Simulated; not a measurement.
`CO[SiH2][GeH3]` + `O[SiH2]F` → `F[SiH2][O][GeH3]` + `CO[SiH3]` at 600 K and 1 bar (cleavage of the Ge–Si bond).

Computed with an electronic-structure code on PBE0-D4/def2-TZVP structures; ΔE is electronic, products minus reactants. CCSD(T)/CBS is the MP2 limit (def2-TZVPP, def2-QZVPP) plus CCSD(T) − MP2 in def2-TZVPP, frozen cores. For Ge outer-core shells are correlated without core-valence functions, which leaves a few kJ/mol of doubt a bond. Scalar relativity is left out up to krypton. Each species was taken in one conformer, which may not be the lowest.

| species | CCSD(T)/CBS energy (Eh) | H − E (kJ/mol) | S (J/(mol·K)) |
| --- | --- | --- | --- |
| `CO[SiH2][GeH3]` | -2483.24690 | 285.9 | 478.4 |
| `O[SiH2]F` | -465.96250 | 127.7 | 331.4 |
| `F[SiH2][O][GeH3]` | -2543.28863 | 185.0 | 443.8 |
| `CO[SiH3]` | -405.93001 | 222.4 | 366.2 |

H − E and S are ideal-gas, rigid-rotor, harmonic terms from PBE0-D4/def2-TZVP, for one conformer and one mirror image of each species. 1 Eh = 2625.50 kJ/mol, R = 8.31446 J/(mol·K).

Q: By hand: ΔE, ΔH, ΔS and ΔG.

A: ΔE = (-2543.28863) + (-405.93001) − (-2483.24690) − (-465.96250) = -0.00924 Eh = -24.3 kJ/mol. Δ(H − E) = 185.0 + 222.4 − 285.9 − 127.7 = -6.2, so ΔH = -30.5 kJ/mol. ΔS = 443.8 + 366.2 − 478.4 − 331.4 = 0.2 J/(mol·K). ΔG = -30.5 − 600 × (0.2)/1000 = -30.6 kJ/mol.

Q: By hand: the equilibrium constant, and the temperature at which ΔG would vanish if ΔH and ΔS stayed fixed.

A: log₁₀ K = −ΔG/(RT ln 10) = 2.7. ΔH and −TΔS have one sign here, so there is no such temperature. One of them is within its doubt of zero, so this could turn.

The number of gas molecules stays the same, so ΔS is small and ΔH decides. A doubt of 5 kJ/mol in ΔE shifts log₁₀ K by 0.4 here. Other conformers and mirror images would add mixing entropy, several J/(mol·K) or more a flexible species. Modes under 60 cm⁻¹, often nearly free rotors, make the harmonic entropy too high. These are equilibria of isolated gas molecules and say nothing of rates. Largest T1 diagnostic: 0.012 (customary marks: 0.02 for closed shells, 0.045 for open ones).

Wall-clock times of runs on species here (6 to 12 atoms): PBE0-D4/def2-TZVPP single point (4 runs), 1.4 to 3.7 s each; MP2/def2-QZVPP single point (4 runs), 7.5 to 29 s each; PBE0-D4/def2-TZVP relaxation (4 runs), 12 to 44 s each; CCSD(T)/def2-TZVPP single point (4 runs), 16 s to 3.8 min each; PBE0-D4/def2-TZVP vibrational analysis (4 runs), 38 s to 2.8 min each. They ran on 2 to 4 threads of Arm Neoverse V1 or Arm Neoverse V2 (where recorded). Some hosts were shared, and the program was a development build.
